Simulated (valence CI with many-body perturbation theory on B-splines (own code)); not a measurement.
# Lv⁷⁶⁺: what the settings do

Computed by relativistic CI+MBPT: four valence electrons over a frozen Dirac-Fock core [Kr], a basis of 6 s, 6 p, 5 d, 5 f, 1 g functions for each j, with the one-electron correlation potential Σ1 (screened to all orders), the two-electron term Σ2, the three-electron term Σ3, Breit, model QED; selected single and double excitations, second order for the rest, scaled by the run's own slope (own B-spline code, finite nucleus).

The last digits are not significant, and no measured levels were compared; by estimate large intervals hold to a few tenths of a per cent, small ones and those within an open d or f shell to about a per cent. The list stops below the first excitations out of the core. Only levels of the ground parity were solved; by the run's estimate the other parity begins above the list, which can be wrong where configurations are misplaced. The start configuration was taken from a lighter ion of the sequence.

The reference run has the lowest level (4d3/2^4) J=0 and an ionisation energy of 6186.95 eV. Its largest variational space holds 7048 state functions.

Levels are named by their leading jj configuration (3d3/2^4 stands for four electrons in 3d with j = 3/2), which in mixed levels can hold well under half, so a name can repeat and another be missing.

Changed runs:
A. Davidson tolerance 2e-05 → 0.001
B. correlating orbitals by l 3 3 3 3 1 → 4 4 0 0 0; size limit of the variational space 10000 → 3000; second order for the rest on → off
C. three-electron term on → off; core polarisation of operators on → off
D. start configuration 4d4 → 4s4 (bad on purpose)

Excitation energies of the reference run in cm⁻¹, and shifts in cm⁻¹:

```csv
Level,Reference,A,B,C
(4d3/2^3 4d5/2) J=1,1467970,0,-782,-429
(4d3/2^3 4d5/2) J=4,1541210,0,-243,+327
(4d3/2^3 4d5/2) J=2,1567120,0,+298,+238
(4d3/2^3 4d5/2) J=3,1583040,0,+293,+475
Ionisation energy (eV),6186.95,0,-0.31,+0.13
```

No effect on these energies: A.

Run D: It gave no result: a shell was given more electrons than it holds. The program said: "a valence shell holds more than 4l+2 electrons".

Timing: 4 of the runs behind this needed 22 to 32 s of wall time each, on one thread of Arm Neoverse V1. The hosts were shared, so the times are rough.
